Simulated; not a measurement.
Competing steps

Reactants: CH₃Cl₂Ga ([CH3][Ga]([Cl])[Cl]) + H₂ (brackets give SMILES or just the links). Saddle points were found for several chosen steps; others may exist. Gas-phase electronic energies, without zero-point energy, by CCSD(T) at an estimated basis limit (MP2 extrapolated from triple and quadruple zeta, plus CCSD(T) − MP2 in triple zeta); the program, def2-TZVPP and QZVPP, frozen cores, on PBE0-D4/def2-TZVP structures. Extrapolation: Hartree–Fock as exp(−7.88 √X), correlation as X^−2.97. No counterpoise correction.

Q: Rank the steps by the energy of their saddle points, lowest first, and give each saddle's height above the lowest. (Judge from chemistry; the value comes from the calculation.)
A. four-centre ligand exchange, to GaHCl₂ ([Cl][GaH][Cl]) + CH₄ (breaks or loosens C–Ga, H–H; forms C–H, Ga–H)
B. four-centre ligand exchange, to CH₄ClGa ([CH3][GaH][Cl]) + HCl (breaks or loosens Cl–Ga, H–H; forms Cl–H, Ga–H)

A: Computed: B (0.000 eV), A (0.503 eV). Heights count from the lowest.

The lowest of these saddles lies at 1.410 eV relative to the separated reactants.

Q: Does the lowest of these saddles lead to the lowest end structure (the products still in contact)? (Judge from chemistry; the calculation decides.)

A: By the calculation: No: the step over a higher saddle ends lower. Relative to the separated reactants, the ends lie at 0.821 (CH₄ClGa ([CH3][GaH][Cl]) + HCl); -0.311 (GaHCl₂ ([Cl][GaH][Cl]) + CH₄) eV.

The T1 diagnostic stays at or below 0.012. The filled d shells of Ga are correlated in sets not built for that, so values that involve them are less sure.

For scale, one of the runs: CCSD(T)/def2-TZVPP, 233 basis functions, launched by `dft run in.yaml --threads 8 --pin off --events-out ev --progress --plain --max-ram 19148MiB`. Time: 81 s of wall clock on 8 CPU threads of an Arm Neoverse V1; the host was shared. Peak host memory: 3.9 GiB.
